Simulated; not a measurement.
A set of 12 reactions (group exchange), with CCSD(T)/CBS values in kJ/mol:

| reaction | ΔE |
| --- | --- |
| `[CH3][Al]1[CH2][CH2]1` + `[SiH3][AlH][SH]` → `[SiH3][AlH][Al]1[CH2][CH2]1` + CH₃SH | 146.5 |
| `CC(O)[SeH]` + `C=C(C)O` → `C/C(O)=C\[SeH]` + `CCO` | 7.9 |
| `BN([SiH3])[SiH2]Cl` + `COC=O` → `O=COC[SiH2]Cl` + `BN[SiH3]` | 70.4 |
| `[AlH2][NH][SiH2][SiH3]` + `C1O[SiH2][SiH2]1` → `[AlH2][CH]1O[SiH2][SiH2]1` + `N[SiH2][SiH3]` | 112.9 |
| `[F][GeH]([F])[F]` + `C#N` → `N#[C][GeH]([F])[F]` + H–F | 59.4 |
| `[OH][AlH][CH2]S` + `C#COCC` → `C#CO[CH2][AlH][OH]` + `CCS` | 0.9 |
| `[SiH3][SiH]1C=N1` + `N=C(Cl)Br` → `Br[SiH]1C=N1` + `N=C([SiH3])Cl` | -146.2 |
| `N=C(O)[SiH2][SeH]` + `CC(C)=N` → `CC(=N)C[SeH]` + `N=C(O)[SiH3]` | 94.5 |
| `[SeH][Si]([SeH])([SeH])[SeH]` + `[F][GeH2][F]` → `[F][GeH]([F])[SeH]` + `[SeH][SiH]([SeH])[SeH]` | 7.5 |
| `[AlH2][NH][SiH2]Br` + `CF` → `FC[SiH2][NH][AlH2]` + HBr | 103.0 |
| `CC(=N)CF` + `CC(F)C(F)F` → `CC(F)C(F)(F)CF` + `CC=N` | 6.5 |
| `S[SiH2][TeH]` + `C=CC(=C)CC` → `C=CC(=C)[TeH]` + `CC[SiH2]S` | 67.1 |

Gas-phase electronic energies from the program, PBE0-D4/def2-TZVP geometries. CCSD(T)/CBS adds triple-zeta CCSD(T) − MP2 to the extrapolated MP2 energy (def2 sets, frozen cores). This one scheme is used for every species. DFT in def2-TZVPP. B3LYP here is the variant with VWN-RPA as its local correlation; programs differ in this. Elements past krypton have def2 core potentials. For Br, Ge, Se, Te outer-core shells are correlated without core-valence functions, which leaves a few kJ/mol of doubt a bond. Scalar relativity is left out up to krypton. One conformer a species, not always the lowest. Close contacts that the SMILES don't draw, and that count in the energies: Al···F 2.01 Å in `FC[SiH2][NH][AlH2]`.

Question: Give the mean, mean absolute and largest difference (level minus CCSD(T)/CBS, kJ/mol) for: r2SCAN-D4, PBE0-D4, B3LYP-D4, ωB97X-V, B2PLYP, PBE, r2SCAN, PBE0, B3LYP, MP2/def2-TZVPP, CCSD(T)/def2-TZVPP, HF/CBS(def2), MP2/CBS(def2), CCSD/CBS(def2). (Best estimate.)

Answer: Computed: 
```
             level  mean  mean absolute  largest
         r2SCAN-D4   0.3            5.0     11.8
           PBE0-D4  -0.1            5.6     15.7
          B3LYP-D4   1.0            3.2      8.7
           ωB97X-V   0.1            3.2      8.9
            B2PLYP   1.4            3.6      8.4
               PBE  -1.6            8.9     27.8
            r2SCAN   0.3            5.1     11.7
              PBE0  -0.2            6.8     15.7
             B3LYP   1.0            6.1    -13.3
    MP2/def2-TZVPP   1.9            3.5      9.7
CCSD(T)/def2-TZVPP  -1.0            2.6      6.5
      HF/CBS(def2)   4.5           12.2    -25.5
     MP2/CBS(def2)   2.9            4.1     13.9
    CCSD/CBS(def2)   1.0            2.3     -5.1
```

The largest T1 diagnostic in the set is 0.017, for `[SiH3][AlH][Al]1[CH2][CH2]1` (customary mark 0.02).

CCSD(T)/CBS is a level of theory with its own doubt, and the functionals carry their triple-zeta basis error, so these figures describe this set and don't rank the functionals.

Wall-clock times of runs on species here (2 to 16 atoms): PBE0-D4/def2-TZVPP single point (48 runs), 0.15 to 12 s each on 2 to 4 threads, plus one NVIDIA H100 GPU for 3 of the runs; B3LYP-D4/def2-TZVPP single point (48 runs), 0.25 to 12 s each on 2 to 4 threads, plus one NVIDIA H100 GPU for 3 of the runs; r2SCAN-D4/def2-TZVPP single point (48 runs), 0.5 to 12 s each on 2 to 4 threads, plus one NVIDIA H100 GPU for 3 of the runs; PBE0-D4/def2-TZVP relaxation (48 runs), 0.76 s to 1.7 min each on 2 to 4 threads, plus one NVIDIA H100 GPU for 4 of the runs; CCSD(T)/def2-TZVPP single point (48 runs), 0.25 s to 8 min each on 2 to 4 threads, plus one NVIDIA H100 GPU for 7 of the runs; PBE0-D4/def2-TZVP vibrational analysis (36 runs), 1.2 s to 4.8 min each on 2 to 4 threads, plus one NVIDIA H100 GPU for 2 of the runs. They ran on various AMD EPYC, Arm Neoverse and Intel Xeon processors (where recorded). Some hosts and some GPUs were shared, so the times are rough. The program was a development build.
